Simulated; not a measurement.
Stepwise reaction of `CB(C)C` with hydrogen chloride, as a gas-phase model of exchange steps in deposition or etching. ΔE in kJ/mol.

Isolated molecules relaxed with PBE0-D4/def2-TZVP; ΔE leaves out vibrations. CCSD(T)/CBS adds triple-zeta CCSD(T) − MP2 to the extrapolated MP2 energy (def2 sets, frozen cores). This one scheme is used for every species. DFT in def2-TZVPP. B3LYP here is the variant with VWN-RPA as its local correlation; programs differ in this.

```
step                              reaction  PBE-D4  B3LYP-D4  ωB97M-V  CCSD(T)/CBS
   1      `CB(C)C` + HCl → `CB(C)Cl` + CH₄  -106.8    -107.7   -106.2       -105.1
   3  `CB(Cl)Cl` + HCl → `ClB(Cl)Cl` + CH₄   -71.3     -70.0    -67.3        -65.7
```

(1) Give the row of step 2, `CB(C)Cl` + HCl → `CB(Cl)Cl` + CH₄. (Estimate.)

(2) By hand: ΔE of the 3 steps together at CCSD(T)/CBS.

Answers

(1) The calculation gave: 
```json
{"step": "2", "reaction": "`CB(C)Cl` + HCl → `CB(Cl)Cl` + CH₄", "PBE-D4": "-87.6", "B3LYP-D4": "-87.0", "ωB97M-V": "-85.1", "CCSD(T)/CBS": "-83.9"}
```

(2) (-105.1) + (-83.9) + (-65.7) = -254.7 kJ/mol, or -84.9 kJ/mol a step.

In ΔE each step is higher than the one before. All are downhill at CCSD(T)/CBS. PBE-D4 differs from CCSD(T)/CBS by -5.6 to -1.7 kJ/mol a step. Isolated molecules leave out the surface, adducts and barriers. Largest T1 diagnostic: 0.011.

Wall-clock times of runs on species here (2 to 13 atoms): PBE-D4/def2-TZVPP single point (6 runs), 0.25 to 1.8 s each; PBE0-D4/def2-TZVP vibrational analysis (6 runs), 1.5 to 86 s each. They ran on 2 to 4 threads of Arm Neoverse V1 or Intel Xeon 6975P-C (where recorded). Some hosts were shared, so the times are rough. The program was a development build.
